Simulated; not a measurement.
Question: All-electron atom: Rf3+ in [Rn] 5f14 6d1 (not the ground configuration). All-electron calculation, Dirac Kohn-Sham, PBEsol, spin-unpolarised, spherical densities, point nucleus; open shells fill j = l - 1/2 first. Program: a radial shooting solver on a logarithmic mesh with Libxc functionals.

Spin-orbit splittings of the eigenvalues, e(l+1/2) - e(l-1/2), with zeta = 2 splitting/(2l+1) and mean radii in bohr:

| shell | occ. | splitting (eV) | zeta (eV) | <r> j=l-1/2 | <r> j=l+1/2 |
|---|---|---|---|---|---|
| 2p | 6 | 7207 | 4805 | 0.03660 | 0.04864 |
| 3p | 6 | 1713 | 1142 | 0.1130 | 0.1345 |
| 3d | 10 | 317.3 | 126.9 | 0.1151 | 0.1211 |
| 4p | 6 | 473.4 | 315.6 | 0.2575 | 0.2978 |
| 4d | 10 | 81.62 | 32.65 | 0.2904 | 0.3017 |
| 4f | 14 | 23.19 | 6.627 | 0.2827 | 0.2880 |
| 5p | 6 | 127.1 | 84.76 | 0.5387 | 0.6224 |
| 5d | 10 | ? | ? | 0.6732 | 0.7009 |
| 5f | 14 | 2.996 | 0.8560 | 0.9251 | 0.9536 |
| 6p | 6 | 20.84 | 13.90 | 1.254 | 1.513 |
| 6d | 1 | 1.445 | 0.5781 | 2.095 | 2.203 |

Estimate the 5d splitting.

Answer: 18.49 eV (zeta = 7.397 eV).

Cost: the run behind this took 0.23 s of wall time on one thread (processor not recorded).
